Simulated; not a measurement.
Values are calculated unless marked as measured or tabulated.
Ag4+, configuration [Kr] 4d7 (the NIST ground configuration).

Level of theory: scalar-relativistic Kohn-Sham, SOGGA, spin-polarised, spherical densities, point nucleus; open shells are filled with parallel spins first (spin-orbit coupling, left out, can overturn this in heavy ions) (a radial shooting solver on a logarithmic mesh with Libxc functionals).

Energy parts (eV):
part                       energy
total                 -144462.947
kinetic                150086.688
electron-nucleus      -346849.089
Hartree                 56228.063
exchange-correlation    -3928.610

Orbitals (lengths in bohr, moments of r in powers of bohr; <r^-3> diverges for s and p1/2):
| orbital | occ. | eigenvalue (eV) | <r^-3> | <r^4> |
|---|---|---|---|---|
| 1s up | 1 | -25373.96 | - | 4.457e-06 |
| 1s down | 1 | -25373.96 | - | 4.457e-06 |
| 2s up | 1 | -3786.121 | - | 0.0007925 |
| 2s down | 1 | -3785.461 | - | 0.0007924 |
| 2p up | 3 | -3402.596 | 3775 | 0.0005681 |
| 2p down | 3 | -3402.087 | 3776 | 0.0005679 |
| 3s up | 1 | -741.0765 | - | 0.03708 |
| 3s down | 1 | -740.7028 | - | 0.03702 |
| 3p up | 3 | -615.1665 | 675.2 | 0.03967 |
| 3p down | 3 | -614.7466 | 675.1 | 0.03957 |
| 3d up | 5 | -416.5817 | 92.29 | 0.03801 |
| 3d down | 5 | -415.9644 | 92.28 | 0.03787 |
| 4s up | 1 | -152.1454 | - | 1.251 |
| 4s down | 1 | -149.5739 | - | 1.247 |
| 4p up | 3 | -115.0486 | 116.5 | 1.817 |
| 4p down | 3 | -112.4057 | 117.1 | 1.821 |
| 4d up | 5 | -60.9236 | 10.93 | 4.746 |
| 4d down | 2 | -58.3167 | 10.89 | 4.956 |

The highest occupied level is 4d down at -58.317 eV. Summed over all electrons, <r^2> = 22.92 bohr^2, which gives a Langevin (diamagnetic) susceptibility term of -18.2 x 10^-6 cm^3/mol. The density falls to 0.001 e/bohr^3 at r = 2.89 bohr.

Run on one thread of a shared host, so times are rough (Arm Neoverse N1): 0.27 s of CPU time, 0.27 s wall, 14 iterations on 2476 mesh points.
